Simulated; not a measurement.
The gradient vanishes at this geometry of Sb2Cl4 (point group C2h).

```xyz
6

Sb    -0.5619     0.0000    -1.2297
Sb     0.5618     0.0000     1.2293
Cl     2.7993     0.0000     0.4784
Cl    -2.7991     0.0000    -0.4774
Cl     0.0000     2.4373    -0.0003
Cl     0.0000    -2.4373    -0.0003
```
Charge 0, spin multiplicity 1.

Q: Minimum or saddle, according to B3LYP (VWN5)-D3(BJ)/def2-TZVP with def2 ECPs, restricted as run?

A: First-order saddle, 148i cm⁻¹. Vibrational wavenumbers (cm⁻¹): 148i, 48, 77, 84, 99, 100 (the lowest ones). The lowest imaginary mode moves mainly Cl6, Cl5, Sb1, Sb2. Stepping along it and relaxing lowers the energy by 21.7 kcal/mol: the atoms rearrange to a network that is three-dimensional, 5 bonds (4 Cl with 1 neighbour, 2 Sb with 3 neighbours), SMILES [Cl][Sb]([Cl])[Sb]([Cl])[Cl], and the point group is then C2h (minimum). The finite-difference Hessian keeps the D3 coordination weights fixed. Spin–orbit coupling is left out, which matters for heavy atoms.
